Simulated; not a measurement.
`C=[C]([AlH2])SC` + `[SiH3][SeH]` → `[AlH2][Se][SiH3]` + `C=CSC`  (ligand exchange at the Al–C bond)

Program: an electronic-structure code. Geometries: PBE0-D4/def2-TZVP. ΔE: electronic, gas phase. CCSD(T)/CBS is the MP2 limit (def2-TZVPP, def2-QZVPP) plus CCSD(T) − MP2 in def2-TZVPP, frozen cores. Functionals use def2-TZVPP. B3LYP here is the variant with VWN-RPA as its local correlation; programs differ in this. HSE06 is defined as in plane-wave codes. For Se outer-core shells are correlated without core-valence functions, which leaves a few kJ/mol of doubt a bond. Scalar relativity is left out up to krypton. One conformer a species, not always the lowest.

`C=[C]([AlH2])SC`:

Z-matrix (Å, degrees):
```
C
S 1 1.796
H 1 1.091 2 111.9
H 1 1.091 2 111.9 3 -123.6
H 1 1.091 2 105.9 3 118.2
C 2 1.745 1 103.5 3 61.9
Al 6 1.947 2 128.8 1 -0.0
C 6 1.345 2 118.8 1 180.0
H 7 1.586 6 124.1 2 -0.0
H 7 1.585 6 114.6 2 -180.0
H 8 1.089 6 123.3 2 -0.0
H 8 1.086 6 120.7 2 -180.0
```

`[SiH3][SeH]`:

Z-matrix (Å, degrees):
```
Si
Se 1 2.279
H 1 1.484 2 111.4
H 1 1.484 2 111.5 3 -122.1
H 1 1.483 2 104.9 3 119.0
H 2 1.469 1 93.0 3 60.4
```

`[AlH2][Se][SiH3]`:

Z-matrix (Å, degrees):
```
Si
Se 1 2.284
H 1 1.484 2 111.0
H 1 1.484 2 111.1 3 -121.7
H 1 1.484 2 106.5 3 119.1
Al 2 2.311 1 94.8 3 60.9
H 6 1.579 2 117.5 1 180.0
H 6 1.583 2 118.3 1 -0.0
```

`C=CSC`:

Cartesian coordinates in Å:
```
C 1.894 0.698 0.660
C 0.822 0.010 0.285
S -0.186 0.428 -1.075
C -1.707 -0.419 -0.626
H 2.522 0.338 1.466
H 2.184 1.621 0.171
H 0.546 -0.910 0.794
H -2.157 0.017 0.265
H -2.391 -0.298 -1.466
H -1.527 -1.485 -0.474
```

```tsv
level	ΔE (kcal/mol)	difference from CCSD(T)/CBS
LDA (SPW92)	-27.1	1.8
PBE-D4	-27.9	1.0
revPBE-D4	-27.4	1.5
BLYP-D4	-26.7	2.2
r2SCAN-D4	-29.0	-0.1
B97M-V	-27.2	1.7
PBE0-D4	-29.0	-0.1
B3LYP-D4	-27.8	1.1
r2SCANh-D4	-29.3	-0.4
r2SCAN0-D4	-29.7	-0.8
HSE06-D4	-29.1	-0.2
BHLYP-D4	-29.2	-0.3
CAM-B3LYP-D4	-27.8	1.1
ωB97X-V	-28.2	0.7
ωB97M-V	-28.2	0.7
B2PLYP	-28.7	0.2
PBE-QIDH	-29.7	-0.8
PBE	-28.4	0.5
PBE0	-29.4	-0.5
B3LYP	-28.6	0.3
r2SCANh	-29.4	-0.5
r2SCAN0	-29.9	-1.0
HSE06	-29.5	-0.6
BHLYP	-29.6	-0.7
CAM-B3LYP	-28.3	0.6
LC-ωPBE	-29.2	-0.3
RPA@PBE/def2-TZVPP	-26.8	2.1
HF/def2-SVP	-30.6	-1.7
MP2/def2-SVP	-29.0	-0.1
CCSD/def2-SVP	-28.8	0.1
CCSD(T)/def2-SVP	-28.3	0.6
HF/def2-TZVPP	-31.2	-2.3
MP2/def2-TZVPP	-28.9	0.0
SCS-MP2/def2-TZVPP	-28.7	0.2
CCSD/def2-TZVPP	-28.8	0.1
HF/def2-QZVPP	-31.0	-2.1
MP2/def2-QZVPP	-29.2	-0.3
HF/CBS(def2)	-30.9	-2.0
MP2/CBS(def2)	-29.6	-0.7
CCSD/CBS(def2)	-29.4	-0.5
CCSD(T)/CBS	-28.9	0
```

Q: What do rigid-rotor, harmonic-oscillator terms from PBE0-D4/def2-TZVP frequencies (298.15 K, 1 bar) make of the CCSD(T)/CBS value? (An estimate is asked.)

A: the program gave: ΔZPE = +2.4 kcal/mol, ΔH = -26.6 kcal/mol, ΔS = 1 J/(mol·K), ΔG = -26.7 kcal/mol. Modes under 50 cm⁻¹ make the entropy rough.

Largest T1 diagnostic among the species: 0.012.

From BLYP to BHLYP (50 % exact exchange), in def2-TZVPP and without D4, ΔE moves by −1.7 kcal/mol. Leaving LDA and LC-ωPBE aside and taking each functional with its dispersion term where it has one, the values spread over 3.0 kcal/mol, from r2SCAN0-D4 to BLYP-D4. LDA lies +1.3 kcal/mol from PBE without D4.

CCSD(T)/CBS has its own doubt, a few kJ/mol and more with outer-core shells, so smaller differences from it don't rank the levels.

Wall times of runs on species here (6 to 12 atoms): BLYP-D4/def2-TZVPP single point (4 runs), 0.95 to 2.8 s each; PBE0-D4/def2-TZVPP single point (4 runs), 1.4 to 4.4 s each; CAM-B3LYP-D4/def2-TZVPP single point (4 runs), 1.6 to 5 s each; B3LYP-D4/def2-TZVPP single point (4 runs), 1.8 to 7 s each; wB97M-V/def2-TZVPP single point (4 runs), 4.6 to 18 s each; PBE0-D4/def2-TZVP vibrational analysis (4 runs), 33 s to 3.4 min each. They ran on 2 to 4 threads of Arm Neoverse V1 (where recorded). Some hosts were shared, and the program was a development build.
